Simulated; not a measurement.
Coupled-cluster diagnostics for CuSi₆⁺.

Geometry of the singlet (B3LYP-D4/def2-SVP):

```xyz
7

Cu   -1.0736   -0.1245    1.8878
Si    2.3257    1.8749    0.7296
Si    0.7338    1.2421    2.1839
Si   -1.2790   -0.9845   -0.2638
Si    0.7086    0.4610   -0.1057
Si   -1.6384   -1.9226   -2.3204
Si    0.2230   -0.5465   -2.1114
```

Correlated methods freeze 39 core orbitals. No other spin state of charge 1 was run. Another isomer (singlet) lies 1.46 eV lower at PBE0-D4/def2-TZVP; other spin states weren't run for this one.

Estimate the CCSD(T) correlation energy, the shares of MP2 and (T), T1 and the reference's ⟨S²⟩ for: charge 1, singlet, own geometry in def2-SVP; and the rough time on 4 threads of Arm Neoverse V2 on a shared host.


```tsv
state	basis	correlation (eV)	MP2 share (%)	(T) share (%)	T1	⟨S²⟩ (pure)	wall time	remarks
charge 1, singlet, own geometry	def2-SVP	-25.144	95.1	7.5	0.028	0.00 (0.00)	16 s	restricted SCF unstable
```
Customary marks for T1 are 0.02 (closed shells), 0.045 (open shells) and about 0.05 (3d metals). T1 exceeds 0.02 in 1 of 1 rows and 0.045 in 0; the higher it lies, the less the single-reference result can be trusted.
